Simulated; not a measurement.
A set of 12 reactions (hydrogenolysis), with CCSD(T)/CBS values in kJ/mol:

```json
{"reaction": "`CC(Br)CCBr` + H₂ → `CCC(C)Br` + HBr", "ΔE": "-64.5"}
{"reaction": "`C[SiH](O)[AlH][OH]` + H₂ → `[OH][AlH][SiH2]O` + CH₄", "ΔE": "-22.5"}
{"reaction": "`O[SiH]([SiH3])[SiH2]S` + H₂ → `O[SiH2][SiH3]` + `[SiH3]S`", "ΔE": "-12.2"}
{"reaction": "`Cc1ccc(N)cc1Cl` + H₂ → `Cc1ccc(N)cc1` + HCl", "ΔE": "-70.4"}
{"reaction": "`[AlH2][NH][SiH2]CCl` + H₂ → `C[SiH2][NH][AlH2]` + HCl", "ΔE": "-80.4"}
{"reaction": "`Cc1ccc(C(=O)O)cc1` + H₂ → `O=C(O)c1ccccc1` + CH₄", "ΔE": "-56.7"}
{"reaction": "`O[SiH]([SiH3])[SiH2]S` + H₂ → `O[SiH2][SiH2]S` + SiH₄", "ΔE": "-18.1"}
{"reaction": "`CC(C)(N)F` + H₂ → `CC(C)F` + NH₃", "ΔE": "-62.5"}
{"reaction": "`[SiH3]CC1=CB1` + H₂ → `CC1=CB1` + SiH₄", "ΔE": "-19.5"}
{"reaction": "`F[Si](F)(Cl)[SiH2]Cl` + H₂ → `F[SiH](Cl)[SiH2]Cl` + H–F", "ΔE": "128.5"}
{"reaction": "`O[Si](F)([SiH3])I` + H₂ → `O[SiH](F)[SiH3]` + HI", "ΔE": "81.8"}
{"reaction": "`N#C[CH2][GeH2][F]` + H₂ → `CC#N` + `[F][GeH3]`", "ΔE": "-26.9"}
```

Program: an electronic-structure code. Geometries: PBE0-D4/def2-TZVP. ΔE: electronic, gas phase. CCSD(T)/CBS is the MP2 limit (def2-TZVPP, def2-QZVPP) plus CCSD(T) − MP2 in def2-TZVPP, frozen cores. This one scheme is used for every species. Functionals use def2-TZVPP. def2 core potentials past Kr. For Br, Ge, I outer-core shells are correlated without core-valence functions, which leaves a few kJ/mol of doubt a bond. Scalar relativity is left out up to krypton. Each species was taken in one conformer, which may not be the lowest. Close contacts that the SMILES don't draw, and that count in the energies: Cl···Al 2.61 Å in `[AlH2][NH][SiH2]CCl`.

Q: Give the mean, mean absolute and largest difference (level minus CCSD(T)/CBS, kJ/mol) for: PBE0-D4, ωB97X-V, ωB97M-V, B2PLYP, PBE, r2SCAN, SCS-MP2/def2-TZVPP, CCSD/def2-TZVPP, CCSD(T)/def2-TZVPP, HF/def2-QZVPP, MP2/def2-QZVPP, SCS-MP2/def2-QZVPP, MP2/CBS(def2), CCSD/CBS(def2). (Estimate.)

A: the program gave:
| level | mean | mean absolute | largest |
| --- | --- | --- | --- |
| PBE0-D4 | 1.1 | 3.6 | 9.9 |
| ωB97X-V | -1.8 | 3.4 | -7.4 |
| ωB97M-V | -1.1 | 3.1 | -5.1 |
| B2PLYP | -6.8 | 7.2 | -10.8 |
| PBE | -1.4 | 4.6 | 8.1 |
| r2SCAN | 1.8 | 3.5 | 9.5 |
| SCS-MP2/def2-TZVPP | -3.4 | 4.2 | -11.9 |
| CCSD/def2-TZVPP | -8.6 | 8.6 | -17.0 |
| CCSD(T)/def2-TZVPP | -3.1 | 3.1 | -11.3 |
| HF/def2-QZVPP | -26.4 | 26.4 | -42.8 |
| MP2/def2-QZVPP | 4.7 | 4.9 | 10.6 |
| SCS-MP2/def2-QZVPP | -1.9 | 3.0 | -9.7 |
| MP2/CBS(def2) | 6.1 | 6.1 | 15.4 |
| CCSD/CBS(def2) | -5.5 | 5.5 | -7.8 |

The largest T1 diagnostic in the set is 0.014, for `O=C(O)c1ccccc1` (customary mark 0.02).

CCSD(T)/CBS is a level of theory with its own doubt, and the functionals carry their triple-zeta basis error, so these figures describe this set and don't rank the functionals.

Wall-clock times of runs on species here (2 to 18 atoms): PBE0-D4/def2-TZVPP single point (33 runs), 0.05 to 8 s each on 2 to 4 threads, plus one NVIDIA H100 GPU for 6 of the runs; wB97X-V/def2-TZVPP single point (33 runs), 0.15 to 16 s each on 2 to 4 threads, plus one NVIDIA H100 GPU for 6 of the runs; PBE0-D4/def2-TZVP relaxation (33 runs), 0.15 s to 7.6 min each on 2 to 4 threads, plus one NVIDIA H100 GPU for 6 of the runs; PBE0-D4/def2-TZVP vibrational analysis (28 runs), 0.15 s to 5.3 min each on 2 to 4 threads, plus one NVIDIA H100 GPU for 3 of the runs. They ran on various AMD EPYC, Arm Neoverse and Intel Xeon processors (where recorded). Some hosts and some GPUs were shared, so the times are rough. The program was a development build.
